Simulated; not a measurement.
`CO[SiH](O)[SiH](O)O` + `CC[SiH](Cl)OC` → `CO[Si@H](O)C[Si@@H](Cl)OC` + `C[SiH](O)O`  (redistribution)

Program: an electronic-structure code. Geometries: PBE0-D4/def2-TZVP. ΔE: electronic, gas phase. CCSD(T)/CBS adds triple-zeta CCSD(T) − MP2 to the extrapolated MP2 energy (def2 sets, frozen cores). DFT in def2-TZVPP. Each species was taken in one conformer, which may not be the lowest.

```
                    species  PBE-D4 energy (Eh)
      `CO[SiH](O)[SiH](O)O`          -922.48899
            `CC[SiH](Cl)OC`          -944.27481
`CO[Si@H](O)C[Si@@H](Cl)OC`         -1385.29909
               `C[SiH](O)O`          -481.50036
```

Work out ΔE.

ΔE = (-1385.29909) + (-481.50036) − (-922.48899) − (-944.27481) = -0.03565 Eh = -22.4 kcal/mol. CCSD(T)/CBS gives -25.9 kcal/mol.

Largest T1 diagnostic among the species: 0.012.

In def2-TZVPP, CCSD(T) changes the Hartree–Fock value by −0.9 kcal/mol (the triples alone add −0.1 kcal/mol) and MP2 changes it by −2.8 kcal/mol. From PBE to PBE0 (25 % exact exchange), in def2-TZVPP and without D4, ΔE moves by −1.6 kcal/mol.

Wall time of a run on species here: PBE0-D4/def2-TZVP vibrational analysis, 1.9 min. It ran on 2 threads (processor not recorded). Development build of the program.
